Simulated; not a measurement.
Species: technetium atom, Tc, net charge 0, sextet state.

Quantity: electron affinity (to the quintet state of charge -1; a negative value means that the extra electron is unbound and the number depends on the basis; each state is the SCF solution reached for its spin; the UHF <S^2> is 6.11 for the quintet (pure: 6.00); for the quintet the Hartree-Fock reference is unstable and T1 is 0.051), in eV. Correlated levels leave the core frozen; radicals and triplets are spin-unrestricted; no spin-orbit term is included. Frozen are the shells of the preceding noble gas and the d and f shells that filled before the atom's block. Past Kr the def2 sets carry scalar-relativistic core potentials. Anions need diffuse functions: plain sets have none, and the def2-D sets add few, on some elements no p functions. 

```tsv
level	program	electron affinity (eV)
RI-HF/def2-TZVPPD	unnamed code	-0.89
SVWN5/def2-TZVPD	unnamed code	0.57
PBE/def2-TZVPD	unnamed code	(withheld)
r2SCAN/def2-TZVPD	unnamed code	0.08
B3LYP/def2-TZVPD	unnamed code	0.44
PBE0/def2-TZVPD	unnamed code	0.27
BHLYP/def2-TZVPD	unnamed code	-0.01
CAM-B3LYP/def2-TZVPD	unnamed code	0.24
wB97M-V/def2-TZVPD	unnamed code	(withheld)
wB97X-V/def2-TZVPD	unnamed code	(withheld)
wB97X/def2-TZVPD	unnamed code	0.18
B2PLYP/def2-TZVPD	unnamed code	0.00
RI-MP2/def2-TZVPPD	unnamed code	(withheld)
RI-MP2/def2-QZVPPD	unnamed code	-0.57
CCSD/def2-SVPD	unnamed code	-0.57
CCSD/def2-TZVPPD	unnamed code	-0.23
CCSD/def2-QZVPPD	unnamed code	0.09
CCSD(T)/def2-SVPD	unnamed code	-0.48
CCSD(T)/def2-TZVPPD	unnamed code	(withheld)
CCSD(T)/def2-QZVPPD	unnamed code	0.24
```

### Question
Some entries are withheld; supply them.

### Answer

- PBE/def2-TZVPD, electron affinity (eV): 0.40
- wB97M-V/def2-TZVPD, electron affinity (eV): 0.05
- wB97X-V/def2-TZVPD, electron affinity (eV): 0.17
- RI-MP2/def2-TZVPPD, electron affinity (eV): -0.91
- CCSD(T)/def2-TZVPPD, electron affinity (eV): -0.12

The program is a first-principles code.
